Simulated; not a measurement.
Reactions of `F[CH2][GaH][SH]`.

Program: an electronic-structure code. Geometries: PBE0-D4/def2-TZVP. ΔE: electronic, gas phase. CCSD(T)/CBS is the MP2 limit (def2-TZVPP, def2-QZVPP) plus CCSD(T) − MP2 in def2-TZVPP, frozen cores. This one scheme is used for every species, atoms too. Functionals use def2-TZVPP. Open shells (•) are unrestricted, without spin–orbit coupling. Spin–orbit coupling would lower the free atoms: a little for C, F, S; clearly for Ga. For Ga outer-core shells are correlated without core-valence functions, so the limit isn't a true one: a few kJ/mol of doubt a bond, and 10 to 20 or more in all where bonds break to atoms. Scalar relativity is left out up to krypton. Each species was taken in one conformer, which may not be the lowest.

```json
{"reaction": "`F[CH2][GaH][SH]` + `N[SiH2]F` → `FCN[SiH2]F` + `[SH][GaH2]`", "CCSD/CBS(def2) (kcal/mol)": "3.9", "PBE-D4 (kcal/mol)": "3.0", "r2SCAN-D4 (kcal/mol)": "3.0", "HF/CBS(def2) (kcal/mol)": "-0.3"}
{"reaction": "`F[CH2][GaH][SH]` + CH₄ → `[CH3][GaH][CH2]F` + H₂S", "CCSD/CBS(def2) (kcal/mol)": "28.2", "PBE-D4 (kcal/mol)": "29.8", "r2SCAN-D4 (kcal/mol)": "30.7", "HF/CBS(def2) (kcal/mol)": "29.4"}
{"reaction": "`F[CH2][GaH][SH]` + H–F → `F[CH2][GaH][F]` + H₂S", "CCSD/CBS(def2) (kcal/mol)": "2.1", "PBE-D4 (kcal/mol)": "2.3", "r2SCAN-D4 (kcal/mol)": "1.1", "HF/CBS(def2) (kcal/mol)": "-3.7"}
{"reaction": "`F[CH2][GaH][SH]` + HCl → `[SH][GaH][Cl]` + fluoromethane", "CCSD/CBS(def2) (kcal/mol)": "-35.2", "PBE-D4 (kcal/mol)": "-32.9", "r2SCAN-D4 (kcal/mol)": "-35.2", "HF/CBS(def2) (kcal/mol)": "-42.0"}
{"reaction": "`F[CH2][GaH][SH]` + CH₃NH₂ → `C[NH][GaH][SH]` + fluoromethane", "CCSD/CBS(def2) (kcal/mol)": "-16.8", "PBE-D4 (kcal/mol)": "-14.2", "r2SCAN-D4 (kcal/mol)": "-15.6", "HF/CBS(def2) (kcal/mol)": "-18.3"}
{"reaction": "`F[CH2][GaH][SH]` + CH₃NH₂ → `C[NH][GaH][CH2]F` + H₂S", "CCSD/CBS(def2) (kcal/mol)": "12.0", "PBE-D4 (kcal/mol)": "13.3", "r2SCAN-D4 (kcal/mol)": "13.6", "HF/CBS(def2) (kcal/mol)": "14.2"}
{"reaction": "`F[CH2][GaH][SH]` → C• + F• + Ga• + 4 H• + S•", "CCSD/CBS(def2) (kcal/mol)": "588.6", "PBE-D4 (kcal/mol)": "606.7", "r2SCAN-D4 (kcal/mol)": "600.3", "HF/CBS(def2) (kcal/mol)": "424.5"}
{"reaction": "`F[CH2][GaH][SH]` + H₂ → `[CH3][GaH][SH]` + H–F", "CCSD/CBS(def2) (kcal/mol)": "-33.7", "PBE-D4 (kcal/mol)": "-28.9", "r2SCAN-D4 (kcal/mol)": "-29.5", "HF/CBS(def2) (kcal/mol)": "-32.7"}
{"reaction": "`F[CH2][GaH][SH]` + NH₃ → `[NH2][GaH][CH2]F` + H₂S", "CCSD/CBS(def2) (kcal/mol)": "12.7", "PBE-D4 (kcal/mol)": "15.0", "r2SCAN-D4 (kcal/mol)": "14.8", "HF/CBS(def2) (kcal/mol)": "12.5"}
{"reaction": "`F[CH2][GaH][SH]` → `[CH2]` (triplet) + `[F][GaH][SH]`", "CCSD/CBS(def2) (kcal/mol)": "61.3", "PBE-D4 (kcal/mol)": "67.8", "r2SCAN-D4 (kcal/mol)": "58.7", "HF/CBS(def2) (kcal/mol)": "26.3"}
```

Give the CCSD(T)/CBS values in the same order. (Estimate.)

The program gave: 4.1, 28.6, 2.8, -34.6, -16.8, 11.8, 598.3, -33.2, 13.0, 64.1 kcal/mol.

Largest T1 diagnostic: 0.014, for `[F][GaH][SH]`.

Wall-clock times of runs on species here (2 to 12 atoms): PBE-D4/def2-TZVPP single point (21 runs), 0.1 to 3.4 s each on 2 to 4 threads; PBE0-D4/def2-TZVPP single point (21 runs), 0.05 to 3.9 s each on 2 to 4 threads; CCSD(T)/def2-QZVPP single point (10 runs), 0.15 to 17 s each on 2 threads, plus one NVIDIA H100 GPU for 2 of the runs; PBE0-D4/def2-TZVP relaxation (21 runs), 0.15 to 60 s each on 2 to 4 threads; MP2/def2-QZVPP single point (11 runs), 4.9 to 27 s each on 2 to 4 threads; PBE0-D4/def2-TZVP vibrational analysis (17 runs), 0.15 s to 5.5 min each on 2 to 4 threads. They ran on various AMD EPYC, Arm Neoverse and Intel Xeon processors (where recorded). Some hosts and some GPUs were shared with other jobs. The program was a development build.
